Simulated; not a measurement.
Series W(O)2X2: gap (eV) at several levels, gas phase, relaxed structures. Core potentials for W in the def2 sets, no spin–orbit coupling. Names give formal oxidation states. A dash marks a value that wasn't run or was left out as unsound. The structures are stationary points that may keep the symmetry of their start.

| species | state | geometry | PBE-D4/def2-SVP | PBE-D4/def2-TZVPD | r2SCAN-D4/def2-TZVPD | B97M-V/def2-TZVP | PBE0-D4/def2-TZVP | PBE0-D4/def2-TZVPD |
| --- | --- | --- | --- | --- | --- | --- | --- | --- |
| WO2Br2 (WBr2O2) | singlet | B3LYP-D4/def2-SVP | 3.91 | 3.83 | 4.23 | 4.35 | 5.84 | 5.83 |
| WO2(NH2)2 (WN2O2H4) | singlet | B3LYP-D4/def2-SVP | 4.18 | 4.23 | 4.67 | 4.83 | 6.50 | 6.47 |
| WO2(CH3)2 (C2H6O2W) | singlet | PBE0-D4/def2-SVP | 4.12 | 4.09 | 4.53 | – | 6.30 | 6.30 |
| WO2(SMe)2 (C2H6O2S2W) | singlet | r2SCAN-D4/def2-SVP | 3.35 | 3.23 | – | – | 5.02 | 5.00 |

Estimate the rows for WO2F2 (singlet, PBE-D4/def2-SVP geometry); WO2(OH)2 (WO4H2) (singlet, PBE-D4/def2-SVP geometry).


| species | state | geometry | PBE-D4/def2-SVP | PBE-D4/def2-TZVPD | r2SCAN-D4/def2-TZVPD | B97M-V/def2-TZVP | PBE0-D4/def2-TZVP | PBE0-D4/def2-TZVPD |
| --- | --- | --- | --- | --- | --- | --- | --- | --- |
| WO2F2 | singlet | PBE-D4/def2-SVP | 4.62 | 4.59 | 5.03 | 5.11 | 6.97 | 6.96 |
| WO2(OH)2 (WO4H2) | singlet | PBE-D4/def2-SVP | 4.74 | 4.73 | 5.20 | 5.33 | 7.15 | 7.12 |

Over the 4 species that have every level, the mean is 4.36 at PBE-D4/def2-SVP, 4.35 at PBE-D4/def2-TZVPD, 4.78 at r2SCAN-D4/def2-TZVPD, 4.90 at B97M-V/def2-TZVP, 6.62 at PBE0-D4/def2-TZVP, 6.60 at PBE0-D4/def2-TZVPD. Orbital gaps grow with the share of exact exchange and aren't one observable across functionals.

Time and hardware: 68 timed runs behind this (inputs of 5 to 13 atoms) took 0.65 s to 2.9 min of wall time each (median 6 s), on 2 to 4 threads of various AMD EPYC, Arm Neoverse and Intel Xeon processors, plus one NVIDIA H100 GPU for 7 of the runs. For example: PBE-D4/def2-SVP single point (6 runs, 5 to 13 atoms), 0.65 to 3.3 s each on 2 to 4 threads; r2SCAN-D4/def2-SVP relaxation (13 atoms), 2.9 min on 2 threads. This isn't a like-for-like benchmark. The hosts and some GPUs were shared, so the times are rough. The program was a development build.
